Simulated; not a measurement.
Reactions of C$_{3}$H$_{7}$NO (`NCC1CO1`).

Isolated molecules relaxed with PBE0-D4/def2-TZVP; ΔE leaves out vibrations. CCSD(T)/CBS is the MP2 limit (def2-TZVPP, def2-QZVPP) plus CCSD(T) − MP2 in def2-TZVPP, frozen cores. This one scheme is used for every species, atoms too. No spin–orbit coupling; open shells (•) take unrestricted orbitals. Spin–orbit coupling would lower the free atoms: a little for C, O. One conformer a species, not always the lowest.

Order these by ΔE at CCSD(T)/CBS, lowest first. (Estimate.)
A. `NCC1CO1` + H–F → `FCC1CO1` + NH₃
B. `NCC1CO1` → 3 C• + 7 H• + N• + O•
C. `NCC1CO1` + `O=CO` → `O=COCC1CO1` + NH₃
D. `NCC1CO1` + H–F → `FC1CO1` + CH₃NH₂
E. `NCC1CO1` → `[CH2]` (triplet) + `NC1CO1`
F. `NCC1CO1` → `C=C(O)NC`
G. `NCC1CO1` + `BS` → `BSCN` + `C1CO1`
H. `NCC1CO1` → `CNC(C)=O`

H (-174.0 kJ/mol), F (-75.0 kJ/mol), C (-0.2 kJ/mol), A (+15.0 kJ/mol), G (+25.0 kJ/mol), D (+42.4 kJ/mol), E (+414.0 kJ/mol), B (+4662.7 kJ/mol).

Largest T1 diagnostic: 0.016, for `O=CO`.

Wall-clock times of runs on species here: PBE0-D4/def2-TZVP vibrational analysis (12 runs), 1.2 s to 4.1 min each. They ran on 2 to 4 threads of various AMD EPYC, Arm Neoverse and Intel Xeon processors (where recorded). Some shared hosts; development build.
